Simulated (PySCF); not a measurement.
Estimate the missing entries of this data sheet.

C₄H₁₁GaGeO.
Bonds: Ge1–O2, O2–Ga3, Ga3–C4, C4–C5, C5–C6, C6–C7, Ga3–C7. Hydrogens: H8, H9, H10 on Ge1; H11, H12 on C4; H13, H14 on C5; H15, H16 on C6; H17, H18 on C7.

```json
{"property": "point group", "level": "PBE0-D3(BJ)/def2-SVP", "value": "C1"}
{"property": "rotational constants A, B, C", "level": "PBE0-D3(BJ)/def2-SVP", "value": "4.304, 0.517, 0.472 GHz"}
{"property": "dipole moment", "level": "PBE0/def2-SVPD", "value": "0.97 D"}
{"property": "HOMO energy", "level": "PBE0/def2-SVPD", "value": "-6.82 eV"}
{"property": "LUMO energy", "level": "PBE0/def2-SVPD", "value": "-0.45 eV"}
{"property": "lowest singlet excitation", "level": "TDDFT PBE0/def2-SVPD", "value": "?"}
{"property": "strongest line among the 10 lowest singlet transitions", "level": "TDDFT PBE0/def2-SVPD", "value": "S8 at 6.93 eV (179 nm, f = 0.112)"}
{"property": "lowest triplet excitation (Tamm–Dancoff)", "level": "TDA PBE0/def2-SVPD", "value": "4.65 eV"}
{"property": "static isotropic polarisability", "level": "PBE0/def2-SVPD", "value": "?"}
{"property": "vertical ionisation energy", "level": "ΔSCF PBE0/def2-SVPD", "value": "8.61 eV"}
{"property": "electronic spatial extent ⟨r²⟩ about the centre of nuclear charge", "level": "PBE0/def2-SVPD", "value": "2197 bohr²"}
{"property": "13C chemical shifts (computed TMS as zero) by class", "level": "GIAO PBE/pcSseg-1", "value": "30.0 (C5/C6), 10.3 (C4/C7) ppm"}
{"property": "1H chemical shifts (computed TMS as zero) by class", "level": "GIAO PBE/pcSseg-1", "value": "5.51 (H8/H9/H10), 1.69 (H13/H14/H15/H16), 0.37 (H11/H12/H17/H18) ppm"}
{"property": "isotropic shieldings of nuclei other than C and H, by class", "level": "GIAO PBE/pcSseg-1", "value": "226 (O2), 1092 (Ga3), 1336 (Ge1) ppm"}
{"property": "largest of the computed one-bond spin–spin couplings (means over like bonds)", "level": "B3LYP/pcJ-1 (pcSseg-1 on Ga, pcSseg-1 on Ge), spin–dipole term left out", "value": "?"}
```

Gas-phase values; electronic properties from PySCF, density fitting. Geometry: PBE0-D3(BJ)/def2-SVP, one conformer, isolated molecule. Relativistic effects, spin–orbit coupling among them, are left out although an element past zinc is present. Atoms bound to Ga and Ge lack the heavy atom's spin–orbit term in their shielding, so their NMR values are less reliable. NMR classes are plain means over equivalent atoms (diastereotopic ones count apart unless rotation or inversion swaps them), as if these changed places fast; in this geometry the members of some classes differ.

Q: The largest of the computed one-bond spin–spin couplings (means over like bonds)?

A: 13C–1H +138.4 (C4–H11 and 3 like it), 13C–1H +133.6 (C5–H13 and 3 like it), 13C–13C +35.1 (C4–C5 and 1 like it), 13C–13C +34.9 (C5–C6) Hz.

Q: Give the lowest singlet excitation.

A: 4.95 eV (251 nm, f = 0.000).

Q: Give the static isotropic polarisability.

A: 107.4 au.

A dipole of 0.97 D is allowed in C1, and pure rotational transitions are dipole-allowed. No computed singlet falls in the visible range (750 to 380 nm, 1.65 to 3.26 eV); S1 lies 1.69 eV above its blue end. The polarisability is 15.91 Å³ as a volume (1 au = 0.148185 Å³), or 1.01 au for each of the 106 electrons. The vertical singlet–triplet gap S1 − T1 is 0.30 eV (TDDFT singlet less Tamm–Dancoff triplet; S1: HOMO→LUMO+1, weight 0.87; T1: HOMO→LUMO+1, weight 0.83). In wavenumbers S1 is 39900 cm⁻¹ (1 eV = 8065.54 cm⁻¹). The largest Löwdin shares of the LUMO are 0.41 on Ga3, 0.15 on Ge1, 0.12 on O2 and 0.06 on C4.

Time and hardware: 4 timed runs behind this (inputs of 18 atoms) took 65 s to 8.1 min of wall time each, on one thread of Arm Neoverse V1. Among them: PBE/pcSseg-1 NMR shielding, 65 s; TDDFT PBE0/def2-SVPD, 3.2 min; PBE0-D3(BJ)/def2-SVP geometry optimisation, 8.1 min. The times give a sense of scale, and aren't a controlled comparison. The hosts were shared with other jobs, which can slow a run.
